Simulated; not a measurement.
Gas-phase electronic energies from the program, PBE0-D4/def2-TZVP geometries. CCSD(T)/CBS is the MP2 limit (def2-TZVPP, def2-QZVPP) plus CCSD(T) − MP2 in def2-TZVPP, frozen cores. Functionals use def2-TZVPP. B3LYP here is the variant with VWN-RPA as its local correlation; programs differ in this. One conformer a species, not always the lowest.

Consider the redistribution: `F[SiH]([SiH3])Cl` + `CCB(C)[SiH3]` → `C[SiH2][SiH](F)Cl` + `CB(C)[SiH3]`.

```
             level  ΔE (kJ/mol)  difference from CCSD(T)/CBS
            PBE-D4        -55.3                         -2.9
         r2SCAN-D4        -57.6                         -5.2
           PBE0-D4        -55.1                         -2.7
          B3LYP-D4        -54.4                         -2.0
           ωB97X-V        -52.7                         -0.3
           ωB97M-V        -55.6                         -3.2
            B2PLYP        -54.2                         -1.8
               PBE        -55.9                         -3.5
            r2SCAN        -57.9                         -5.5
              PBE0        -55.6                         -3.2
             B3LYP        -55.3                         -2.9
     HF/def2-TZVPP        -50.4                          2.0
    MP2/def2-TZVPP        -52.8                         -0.4
SCS-MP2/def2-TZVPP        -50.0                          2.4
   CCSD/def2-TZVPP        -50.4                          2.0
CCSD(T)/def2-TZVPP        -50.4                          2.0
     HF/def2-QZVPP        -50.3                          2.1
    MP2/def2-QZVPP        -53.9                         -1.5
SCS-MP2/def2-QZVPP        -51.2                          1.2
      HF/CBS(def2)        -50.2                          2.2
     MP2/CBS(def2)        -54.8                         -2.4
    CCSD/CBS(def2)        -52.4                          0.0
       CCSD(T)/CBS        -52.4                            0
```

Largest T1 diagnostic among the species: 0.012.

CCSD(T)/CBS has its own doubt, a few kJ/mol and more with outer-core shells, so smaller differences from it don't rank the levels.

Wall times of runs on species here (8 to 16 atoms): PBE-D4/def2-TZVPP single point (4 runs), 1.9 to 4 s each; r2SCAN-D4/def2-TZVPP single point (4 runs), 3.5 to 7.5 s each; wB97X-V/def2-TZVPP single point (4 runs), 6 to 12 s each; wB97M-V/def2-TZVPP single point (4 runs), 9 to 17 s each; PBE0-D4/def2-TZVP relaxation (4 runs), 30 s to 2.1 min each; CCSD(T)/def2-TZVPP single point (4 runs), 86 s to 10 min each. They ran on 2 to 4 threads of Arm Neoverse V2 or Intel Xeon Platinum 8259CL (where recorded). Some hosts were shared with other jobs. The program was a development build.
